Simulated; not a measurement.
Task: All-electron atom: Ra+ in [Rn] 7p1 (not the ground configuration). Method: scalar-relativistic Kohn-Sham, exchange-only B88, spin-polarised, spherical densities, finite nucleus; open shells are filled with parallel spins first (spin-orbit coupling, left out, can overturn this in heavy ions); Fermi nuclear charge, rms radius 5.7211 fm; computed with a radial shooting solver on a logarithmic mesh with Libxc functionals. Some entries of the table are withheld. Estimate them.

orbital,occ.,eigenvalue (hartree),<r^2> (bohr^2)
1s up,1,-3826.889,0.0002963
1s down,1,-3826.889,0.0002963
2s up,1,-703.5624,0.004453
2s down,1,-703.5623,0.004453
2p up,3,-593.2001,0.003896
2p down,3,-593.2000,0.003896
3s up,1,-174.6808,0.02853
3s down,1,-174.6807,0.02853
3p up,3,-143.6599,0.03012
3p down,3,-143.6598,0.03012
3d up,5,-114.8023,0.02501
3d down,5,-114.8022,0.02501
4s up,1,-43.00083,0.1334
4s down,1,-43.00072,0.1334
4p up,3,-32.84573,0.1544
4p down,3,-32.84561,0.1544
4d up,5,-21.97375,0.1700
4d down,5,-21.97362,0.1700
4f up,7,-10.22211,0.1772
4f down,7,-10.22197,0.1772
5s up,1,-9.10954,0.5984
5s down,1,-9.10924,0.5984
5p up,3,-6.07499,0.7654
5p down,3,-6.07468,0.7653
5d up,5,-2.75283,1.131
5d down,5,-2.75230,1.131
6s up,1,-1.49838,3.132
6s down,1,-1.49674,3.129
6p up,3,-0.82237,4.903
6p down,3,-0.81964,4.854
7s up,0,-0.30127,21.44
7s down,0,-0.26547,19.48
6d up,0,-0.23838,(1)
6d down,0,-0.21675,(2)
7p up,1,(3),35.87

Result: 
(1) 6d up <r^2> (bohr^2): 15.82
(2) 6d down <r^2> (bohr^2): 13.42
(3) 7p up eigenvalue (hartree): -0.19433

The calculation behind this needed 0.32 s of wall time on one thread (processor not recorded).
